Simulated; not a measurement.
Problem. The mean radii <r> (bohr) of the occupied orbitals of an atom or ion are listed with their occupations. Method: Dirac Kohn-Sham, BLYP, spin-unpolarised, spherical densities, point nucleus; computed with a radial shooting solver on a logarithmic mesh with Libxc functionals.

orbital     occ.      <r>
1s1/2          2  0.01257
2s1/2          2  0.05193
2p1/2          2  0.04175
2p3/2          4  0.05270
3s1/2          2   0.1356
3p1/2          2   0.1270
3p3/2          4   0.1467
3d3/2          4   0.1260
3d5/2          6   0.1317
4s1/2          2   0.2933
4p1/2          2   0.2909
4p3/2          4   0.3288
4d3/2          4   0.3234
4d5/2          6   0.3344
4f5/2          6   0.3190
4f7/2          8   0.3243
5s1/2          2   0.6011
5p1/2          2   0.6215
5p3/2          4   0.7016
5d3/2          4   0.7727
5d5/2          6   0.8003
6s1/2          2    1.315
6p1/2          2    1.458
6p3/2          4    1.696
5f5/2    3.42857    1.149
5f7/2    4.57143    1.182

Name the element and its charge. Open shells, if any, are shared by 2j + 1.

Solution. Z = 97, berkelium, charge +3: Bk3+ in [Rn] 5f8. The 1s radius gives Z: for a bare nucleus <r> = (2 gamma + 1)/(2Z) with gamma = sqrt(1 - (Z/c)^2), 0.01244 bohr for Z = 97, and screening makes it slightly larger (0.01257 here). The occupations add up to 94, and the charge is Z minus that.

The calculation behind this needed 0.31 s of wall time on one thread (processor not recorded).
